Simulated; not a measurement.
Species: B2+. Configuration: [He] 2s1. Method: Dirac Kohn-Sham, PW91, spin-unpolarised, spherical densities, finite nucleus; Fermi nuclear charge, rms radius 2.406 fm; computed with a radial shooting solver on a logarithmic mesh with Libxc functionals.

X-ray form factor f0, the Fourier transform of the density (f0(0) = 3):

| sin(theta)/lambda (1/angstrom) | f0 (electrons) |
|---|---|
| 0.05 | 2.938 |
| 0.1 | 2.771 |
| 0.15 | 2.546 |
| 0.2 | 2.311 |
| 0.25 | 2.102 |
| 0.3 | 1.932 |
| 0.4 | 1.696 |
| 0.5 | 1.538 |
| 0.6 | 1.404 |
| 0.8 | 1.139 |
| 1 | 0.891 |
| 1.25 | 0.638 |
| 1.5 | 0.453 |
| 2 | 0.232 |

Run time: the calculation behind this took 0.03 s (wall time) on one thread (processor not recorded).
